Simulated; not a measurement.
`C=[CH][Ge]([F])([F])[F]` + NH₃ → `[NH2][Ge]([F])([F])[F]` + ethylene at 400 K and 1 bar (ligand exchange at a Ge–C bond).

Program: an electronic-structure code. Geometries: PBE0-D4/def2-TZVP. ΔE: electronic, gas phase. CCSD(T)/CBS adds triple-zeta CCSD(T) − MP2 to the extrapolated MP2 energy (def2 sets, frozen cores). This one scheme is used for every species. For Ge outer-core shells are correlated without core-valence functions, which leaves a few kJ/mol of doubt a bond. Scalar relativity is left out up to krypton. One conformer a species, not always the lowest.

| species | CCSD(T)/CBS energy (Eh) | H − E (kJ/mol) | S (J/(mol·K)) |
| --- | --- | --- | --- |
| `C=[CH][Ge]([F])([F])[F]` | -2453.50292 | 165.4 | 398.7 |
| NH₃ | -56.50880 | 104.2 | 203.1 |
| `[NH2][Ge]([F])([F])[F]` | -2431.53610 | 117.9 | 374.6 |
| `C=C` | -78.48111 | 149.4 | 232.7 |

H − E and S are ideal-gas, rigid-rotor, harmonic terms from PBE0-D4/def2-TZVP, for one conformer and one mirror image of each species. 1 Eh = 2625.50 kJ/mol, R = 8.31446 J/(mol·K).

Problem. By hand: ΔE, ΔH, ΔS and ΔG.

Solution. ΔE = (-2431.53610) + (-78.48111) − (-2453.50292) − (-56.50880) = -0.00549 Eh = -14.4 kJ/mol. Δ(H − E) = 117.9 + 149.4 − 165.4 − 104.2 = -2.3, so ΔH = -16.7 kJ/mol. ΔS = 374.6 + 232.7 − 398.7 − 203.1 = 5.5 J/(mol·K). ΔG = -16.7 − 400 × (5.5)/1000 = -18.9 kJ/mol.

Problem. By hand: the equilibrium constant, and the temperature at which ΔG would vanish if ΔH and ΔS stayed fixed.

Solution. log₁₀ K = −ΔG/(RT ln 10) = 2.5. ΔH and −TΔS have one sign here, so there is no such temperature.

The number of gas molecules stays the same, so ΔS is small and ΔH decides. A doubt of 5 kJ/mol in ΔE shifts log₁₀ K by 0.7 here. Other conformers and mirror images would add mixing entropy, several J/(mol·K) or more a flexible species. These are equilibria of isolated gas molecules and say nothing of rates. Largest T1 diagnostic: 0.013 (customary marks: 0.02 for closed shells, 0.045 for open ones).

ΔS is within the doubt of such terms, so its sign, and with it that verdict, could turn.

Wall-clock times of runs on species here (4 to 9 atoms): PBE0-D4/def2-TZVP relaxation (4 runs), 2.4 to 22 s each; PBE0-D4/def2-TZVP vibrational analysis (4 runs), 7.5 s to 2.1 min each. They ran on 2 to 4 threads of various AMD EPYC, Arm Neoverse and Intel Xeon processors. The hosts were shared with other jobs. The program was a development build.
